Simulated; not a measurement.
**Match the barriers**

Saddle point of CH4ClGaO, singlet (CH₄ClGaO ([CH3][Ga]([OH])[Cl]) → GaClO + CH₄; bonds formed: C2–H4; bonds broken: Ga1–C2, O3–H4), PBE0-D4/def2-TZVP structure:

```tsv
atom	x (Å)	y (Å)	z (Å)
Ga1	-0.6981	0.3696	-1.1103
C2	0.4760	-0.1825	0.7396
O3	-1.0602	-1.2958	-1.1763
H4	-0.2292	-0.9833	-0.0595
Cl5	-0.6121	2.4219	-1.5502
H6	-0.0289	0.5017	1.4256
H7	1.4262	0.2448	0.4100
H8	0.7262	-1.0765	1.3212
```

Computed with an electronic-structure code (basis: def2-TZVPP, with def2-QZVPP for the basis limit); correlated methods freeze the cores. Filled d shells of the heavier atoms are correlated. The def2 sets are not built for correlating such inner shells, so the correlated values are less sure here. Extrapolation: Hartree–Fock as exp(−7.88 √X), correlation as X^−2.97. Four methods, as single points on the PBE0-D4 structures, gave these electronic barriers from the start structure: 285.2, 312.1, 319.8, 406.8 kJ/mol.

(1) The methods were, in alphabetical order, BLYP-D4, CCSD(T), HF, PBE0-D4. Which gave which? (A judgement: the text doesn't fix the answer.)

T1 diagnostic: at most 0.021.

Answers

(1) The calculation gives: BLYP-D4 285.2; PBE0-D4 312.1; CCSD(T) 319.8; HF 406.8 kJ/mol. For comparison, CCSD(T) at an estimated basis limit (MP2 extrapolated from triple and quadruple zeta, plus CCSD(T) − MP2 in triple zeta) gives 321.7 kJ/mol.

Labels in which every atom is bracketed show which atoms are joined, not bond orders.

For scale, one of the runs: CCSD(T)/def2-TZVPP, 208 basis functions (an equivalent command: `dft run in.yaml --threads 4`). The run took 86 s on 4 CPU threads (shared host), with 2.8 GiB of host memory at its peak.
